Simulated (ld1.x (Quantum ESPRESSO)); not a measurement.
Logarithmic derivatives: Pd (Z = 46), PAW

- Element: palladium
- Generator: ld1.x (Quantum ESPRESSO) 7.5
- Type: PAW
- Functional: PBE
- Relativity: scalar-relativistic
- Frozen core: [Kr]
- Valence charge: 10
- Reference configuration: 4d10 5s0 5p0
- Partial waves: 5s (bound, empty): rcut 2.00, rcutus 2.60 bohr; 5s channel at 0.8 Ry: rcut 2.00, rcutus 2.60 bohr; 5p (bound, empty): rcut 2.75, rcutus 2.90 bohr; 5p channel at 4.25 Ry: rcut 2.75, rcutus 2.90 bohr; 4d (bound): rcut 1.70, rcutus 2.30 bohr; 4d channel at 1.8 Ry: rcut 1.70, rcutus 2.30 bohr
- Local potential: all-electron potential smoothed inside 2.05 bohr (lloc = -1)
- Core correction: Bessel-smoothed model core inside 1.50 bohr
- Augmentation charge: BESSEL, radius 1.70 bohr

The phase is arctan(r·u′/u) with u = r·R(r), unwrapped; energies in Ry, scanned from -2 to 5 Ry. A pole is an energy at which the radial function vanishes at the test radius. The pseudo phase is shifted by a multiple of π to meet the all-electron one at the reference energy, and phase errors are pseudo minus all-electron; the curves can meet again beyond the range given. Levels narrower than the energy grid can be missing from the lists of poles.

| channel | radius (bohr) | reference energy (Ry) | poles, all-electron | poles, pseudo | unbroken range about the reference energy with phases within 0.05 rad | phase error 1 Ry above the reference energy (rad) |
| --- | --- | --- | --- | --- | --- | --- |
| s | 3.17 | -0.24 | 0.85 | 0.85 | below 1.8 | +0.000 |
| p | 3.17 | -0.02 | 1.75 | 1.73 | the whole range | -0.003 |
| d | 3.17 | -0.30 | -0.18, 3.49 | -0.18, 3.45 | below 5.0 | -0.001 |

Phases in the p channel:

```tsv
E (Ry)	all-electron	pseudo
-2.00	1.335	1.334
-1.52	1.296	1.295
-1.04	1.231	1.230
-0.56	1.099	1.098
-0.08	0.689	0.689
0.40	-0.697	-0.699
0.88	-1.317	-1.320
1.36	-1.495	-1.498
1.84	-1.586	-1.589
2.32	-1.653	-1.656
2.80	-1.723	-1.726
3.28	-1.822	-1.826
3.76	-2.035	-2.038
4.24	-2.868	-2.868
4.72	-4.129	-4.139
```

The calculation behind this took 2.1 s of wall time on one thread (processor not recorded).
